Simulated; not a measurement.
A nudged elastic band was laid between two geometries of C4H13AlSi (19 atoms, charge 0, multiplicity 1).

Method: RKS revPBE/STO-3G.

| Property | Result |
| --- | --- |
| movable images | 7 |
| climbing image | from the first iteration |
| spring | 5.0 eV/Å² |
| optimiser | lbfgs |
| start path | through a guess of the saddle point |
| force threshold | 0.05 eV/Å |
| iteration limit | 45 |
| end points | relaxed |

First end point:

```xyz
19
Properties=species:S:1:pos:R:3
C 0.020 0.118 -2.446
C 1.124 0.156 -1.332
Al 0.559 -0.673 0.332
C 1.274 -2.416 0.766
Si -0.943 0.373 1.755
C -1.526 2.100 1.216
H 0.366 0.605 -3.383
H -0.263 -0.924 -2.707
H -0.903 0.645 -2.126
H 1.399 1.220 -1.170
H 2.033 -0.336 -1.736
H 0.890 -2.835 1.713
H 2.378 -2.389 0.851
H 1.048 -3.154 -0.028
H -0.388 0.526 3.101
H -2.151 -0.432 1.946
H -0.681 2.805 1.113
H -2.048 2.071 0.241
H -2.229 2.534 1.951
```

Last end point:

```xyz
19
Properties=species:S:1:pos:R:3
C 0.225 0.004 -2.911
C 1.281 -0.081 -1.756
Al 0.516 -0.299 0.017
C 1.012 -1.867 1.032
Si -0.939 1.293 0.867
C -1.596 0.927 2.613
H 0.709 0.150 -3.899
H -0.381 -0.923 -2.980
H -0.477 0.851 -2.760
H 1.892 0.847 -1.793
H 1.981 -0.910 -1.990
H 0.571 -1.902 2.044
H 2.110 -1.941 1.156
H 0.701 -2.795 0.514
H -2.113 1.476 0.012
H -0.318 2.617 0.928
H -2.135 -0.038 2.654
H -0.778 0.876 3.355
H -2.299 1.710 2.952
```

What changes between the two ends?

No bond is made or broken. The dihedral C4–Al3–Si5–H16 goes from -60 to 121°.

What energy profile does the band end with?

The forces met the threshold. The highest image is number 2 of 0 to 8, 1.3 kJ/mol above the ends, which have the same energy within 2 meV. Beside the main top the profile has a ripple of under 15 meV (maxima at images 2, 6), which may be a very shallow well or noise. The order of the stationary point at the top wasn't checked. Limits of this set-up: minimal basis.

```
image  path coordinate (Å)  energy (kJ/mol)  dihedral C4–Al3–Si5–H16 (°)
    0                 0.00              0.0                          -60
    1                 1.48              0.7                          -37
    2                 2.95              1.3                          -14
    3                 4.42              1.0                            8
    4                 5.88              0.7                           30
    5                 7.34              0.8                           52
    6                 8.78              1.2                           76
    7                10.22              0.8                          101
    8                11.63              0.0                          121
```

What is the geometry of the highest image?


```xyz
19
Properties=species:S:1:pos:R:3
C 0.206 0.383 -2.430
C 1.318 0.089 -1.365
Al 0.637 -0.637 0.307
C 1.021 -2.479 0.748
Si -0.578 0.616 1.835
C -1.961 1.721 1.141
H 0.636 0.797 -3.366
H -0.349 -0.539 -2.707
H -0.535 1.119 -2.055
H 1.868 1.038 -1.183
H 2.054 -0.605 -1.823
H 0.579 -2.789 1.713
H 2.110 -2.663 0.818
H 0.638 -3.179 -0.021
H 0.302 1.495 2.609
H -1.211 -0.243 2.837
H -1.579 2.453 0.406
H -2.748 1.127 0.639
H -2.450 2.292 1.952
```

The band took 23 iterations and roughly 10 core-minutes.

Time of the run: 9.5 min on 1 thread of Arm Neoverse V2, with other jobs on the host, peak memory 0.23 GiB.
